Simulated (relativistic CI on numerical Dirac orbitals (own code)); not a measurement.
## Forbidden lines of Hs81+

Calculated at this level of theory: Dirac-Coulomb-Breit CI, separate exchange-only KLI orbitals for each configuration, QED by a radiative potential, unscaled Slater integrals (own radial code, finite nucleus).

Configuration list (outside the closed core [Ne]): 3s2.3p6.3d9, 3s2.3p5.3d10, 3s.3p6.3d10, 3s2.3p6.3d8.4s, 3s2.3p6.3d8.4p, 3s2.3p6.3d8.4d, 3s2.3p4.3d10.4s, 3s2.3p5.3d9.4s, 3s2.3p6.3d8.4f, 3s2.3p6.3d7.4s2, 3s2.3p4.3d10.4p, 3s2.3p5.3d9.4p, 3s2.3p4.3d10.4d, 3s2.3p6.3d7.4s.4p, 3s.3p5.3d10.4s, 3s2.3p5.3d9.4d. Levels of other configurations are missing.

| λ vac (Å) | Lower | Upper | Type | A (s⁻¹) | log gf |
| --- | --- | --- | --- | --- | --- |
| 2.3625 | 3s2.3p6.3d9 2D_5/2 [1] | 3s2.3p6.3d8.4d 2D_5/2 [101] | E2 | 2.22e+11 | -2.95 |
| 2.3732 | 3s2.3p6.3d9 2D_3/2 [2] | 3s2.3p6.3d8.4d 2F_7/2 [171] | E2 | 2.92e+11 | -2.70 |
| 2.3743 | 3s2.3p6.3d9 2D_5/2 [1] | 3s2.3p6.3d8.4d 2P_3/2 [96] | E2 | 5.46e+11 | -2.73 |
| 2.3746 | 3s2.3p6.3d9 2D_3/2 [2] | 3s2.3p6.3d8.4d 2D_5/2 [170] | E2 | 4.28e+11 | -2.66 |
| 2.3784 | 3s2.3p6.3d9 2D_5/2 [1] | 3s2.3p6.3d8.4d 2F_7/2 [90] | E2 | 2.32e+11 | -2.80 |
| 2.3798 | 3s2.3p6.3d9 2D_3/2 [2] | 3s2.3p6.3d8.4d 4D_7/2 [166] | E2 | 1.26e+11 | -3.07 |
| 2.3806 | 3s2.3p6.3d9 2D_5/2 [1] | 3s2.3p6.3d8.4d 2D_5/2 [87] | E2 | 2.53e+11 | -2.89 |
| 2.3827 | 3s2.3p6.3d9 2D_5/2 [1] | 3s2.3p6.3d8.4d 4F_9/2 [84] | E2 | 3.97e+11 | -2.47 |
| 2.3836 | 3s2.3p6.3d9 2D_3/2 [2] | 3s2.3p6.3d8.4d 2D_3/2 [160] | E2 | 2.38e+11 | -3.09 |
| 2.3866 | 3s2.3p6.3d9 2D_5/2 [1] | 3s2.3p6.3d8.4d 2P_3/2 [77] | E2 | 2.45e+11 | -3.08 |
| 2.4606 | 3s2.3p6.3d9 2D_5/2 [1] | 3s2.3p5.3d9.4p 2P_1/2 [62] | E2 | 6.76e+11 | -2.91 |
| 2.4610 | 3s2.3p6.3d9 2D_5/2 [1] | 3s2.3p5.3d9.4p 2D_3/2 [61] | E2 | 3.22e+11 | -2.93 |
| 2.4697 | 3s2.3p6.3d9 2D_5/2 [1] | 3s2.3p5.3d9.4p 2F_7/2 [60] | E2 | 5.38e+11 | -2.40 |
| 2.4703 | 3s2.3p6.3d9 2D_3/2 [2] | 3s2.3p5.3d9.4p 2G_7/2 [110] | E2 | 5.99e+11 | -2.36 |
| 2.4761 | 3s2.3p6.3d9 2D_5/2 [1] | 3s2.3p5.3d9.4p 2D_5/2 [59] | E2 | 5.25e+11 | -2.54 |
| 2.4788 | 3s2.3p6.3d9 2D_3/2 [2] | 3s2.3p5.3d9.4p 4F_5/2 [107] | E2 | 2.89e+11 | -2.80 |
| 2.4804 | 3s2.3p6.3d9 2D_5/2 [1] | 3s2.3p5.3d9.4p 2F_5/2 [57] | E2 | 1.42e+11 | -3.11 |
| 2.4857 | 3s2.3p6.3d9 2D_5/2 [1] | 3s2.3p5.3d9.4p 2G_9/2 [56] | E2 | 5.68e+11 | -2.28 |
| 2.9472 | 3s2.3p6.3d9 2D_5/2 [1] | 3s2.3p6.3d8.4s 2G_9/2 [20] | E2 | 8.39e+10 | -2.96 |
| 3.2731 | 3s2.3p6.3d9 2D_5/2 [1] | 3s2.3p6.3d8.4s 2F_7/2 [7] | E2 | 1.68e+11 | -2.67 |

Terms are leading LS components. Brackets give the number of a level in order of energy, since labels repeat. The list gives strong lines, with weight on those to low levels, among the lowest 200 of 694 levels, so that lines to higher ones, which can be the strongest, are missing. Levels whose partners in the same complex of configurations lie outside the list can be far off, and so can their lines. Rates are taken at the computed energies, electric ones in the length gauge.

At this charge energies of transitions that change n are usually good to better than 1 %, and those within a shell (Δn = 0) to a few per cent.

LS names give the leading component of a level, which can be under half, so a name can repeat, a term be missing and a line seem to break the LS rules.

Cost: the calculation behind this took 2.2 s of wall time on one thread (processor not recorded).
